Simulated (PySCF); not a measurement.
**Assigning NMR signals**

Geometry (Å), atoms numbered from 1 in this order:
```xyz
24

C    -3.4061   -0.5089   -0.7024
C    -2.5139   -0.7549    0.5116
C    -1.2427    0.0512    0.4678
C    -1.1835    1.3349    1.0214
C    -0.0197    2.0941    0.9255
C     1.1004    1.5803    0.2760
C     1.0717    0.2997   -0.2866
C     2.2945   -0.2884   -0.9395
C     3.1481   -1.0975    0.0337
C    -0.1070   -0.4454   -0.1793
H    -2.8812   -0.7649   -1.6356
H    -4.3260   -1.1118   -0.6524
H    -3.6965    0.5509   -0.7697
H    -2.2649   -1.8268    0.5742
H    -3.0693   -0.5113    1.4319
H    -2.0606    1.7418    1.5328
H     0.0152    3.0957    1.3617
H     2.0123    2.1798    0.2029
H     1.9872   -0.9306   -1.7811
H     2.9009    0.5228   -1.3740
H     4.0329   -1.5214   -0.4661
H     2.5713   -1.9289    0.4674
H     3.4960   -0.4695    0.8682
H    -0.1423   -1.4491   -0.6167
```

[PySCF 2.14: shielding tensors at B3LYP/pcSseg-1 (GIAO); PBE0-D3(BJ)/def2-SVP structure; no solvent; one conformer; no relativistic terms; rapidly exchanging positions averaged]

Referencing at the same level of theory: 13C (σref 179.24), 1H (σref 31.38) vs TMS.

**Question.** Assign these signals to the numbered atoms. 13C{1H} NMR (computed): δ 152.3 (C), 134.7 (CH), 134.5 (CH), 131.7 (CH), 34.8 (CH2), 22.1 (CH3).

**Answer.** 
| δ (ppm) | atoms | environment | reason |
| --- | --- | --- | --- |
| 152.3 | C3/C7 | substituted aromatic carbon | – |
| 134.7 | C5 | aromatic CH | the aromatic region |
| 134.5 | C10 | aromatic CH | – |
| 131.7 | C4/C6 | aromatic CH | – |
| 34.8 | C2/C8 | sp3 CH2 on an aromatic ring | a saturated carbon with 2 carbon neighbours and no heteroatom attached |
| 22.1 | C1/C9 | methyl carbon | aliphatic region, no heteroatom directly attached |

C5 and C10 lie closer than the usual error of such a calculation, so a measured spectrum could show them in the other order.

**Question.** Assign these signals to the numbered atoms. 1H NMR (300 MHz, computed): δ 7.22 (t, 1H), 7.01 (s, 1H), 7.01 (d, 2H), 2.45 (q, 4H), 1.15 (t, 6H).

**Answer.** 
7.22 → H17, hydrogen on an aromatic CH: aromatic region
7.01 → H24, hydrogen on an aromatic CH
7.01 → H16/H18, hydrogen on an aromatic CH
2.45 → H14/H15/H19/H20, hydrogen on an sp3 CH2 on an aromatic ring: benzylic-type position, deshielded by the ring
1.15 → H11/H12/H13/H21/H22/H23, hydrogen on a methyl carbon

H24 and H16/H18 lie closer than the usual error of such a calculation, so a measured spectrum could show them in the other order.

Shifts are as computed. Against solution values, carbons near 30 ppm lie about +2 ppm off and those near 130 ppm about +6 ppm. Of 1211 compounds with measured shifts, 218 miss one by over three times the rms of a fit or turn the order of signals round; such compounds aren't used in these exercises. No couplings were computed; multiplicities are counted from neighbouring protons, with m where these are inequivalent, close in shift, in a saturated or five-membered ring or joined by F or P, and br s for small geminal =CH2 splittings.

Cost: the B3LYP/pcSseg-1 NMR shielding run behind this (24 atoms in its input) took 69 s of wall time on one thread (processor not recorded).
